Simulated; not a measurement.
Pulling on the C1–Al2 bond in CH5Al (SMILES [CH3][AlH2]) (multiplicity 1 held, fragments rigid). Energies count from the point at 1.955 Å.
Geometry at that point (charge 0, multiplicity 1):
| atom | x (Å) | y (Å) | z (Å) |
|---|---|---|---|
| C | -1.2351 | -0.0945 | -0.0008 |
| Al | 0.7144 | 0.0494 | -0.0025 |
| H | -1.6801 | 0.5444 | -0.7695 |
| H | -1.5925 | -1.1140 | -0.1561 |
| H | -1.6392 | 0.2555 | 0.9557 |
| H | 1.3987 | 1.4781 | 0.0298 |
| H | 1.6360 | -1.2390 | -0.0221 |

R- and RO- levels are restricted; in cc, def2 and unpolarised 6-31G sets they are followed outwards from rest. Unrestricted levels (U-) break spin symmetry where that is lower. Levels need not reach the same state.

Cores are frozen in the correlated methods.

The values were computed with an electronic-structure code (Gaussian basis) for Hartree–Fock, density functionals and correlated methods.

Q: One of these levels gives 3.921 eV for the energy at R = 6.256 Å. Which?
(A) R-CCSD(T)/cc-pV(D+d)Z
(B) U-MP2/cc-pV(D+d)Z
(C) R-HF/cc-pV(D+d)Z

A: B, U-MP2/cc-pV(D+d)Z. The others give 7.453 (R-HF/cc-pV(D+d)Z), 3.448 (R-CCSD(T)/cc-pV(D+d)Z). At this distance restricted CCSD(T) has broken down on its closed-shell reference and falls below U-CCSD(T) in the same basis, so its value shows a failure of the method and is not the bond's true energy.

Doubts at one or more of the structures used: a restricted determinant that unrestricted orbitals would lower (R-HF/cc-pV(D+d)Z, R-CCSD(T)/cc-pV(D+d)Z); a spin-contaminated determinant (U-MP2/cc-pV(D+d)Z); other coupled-cluster roots lie near (R-CCSD(T)/cc-pV(D+d)Z).

The program is a code for electronic structure.
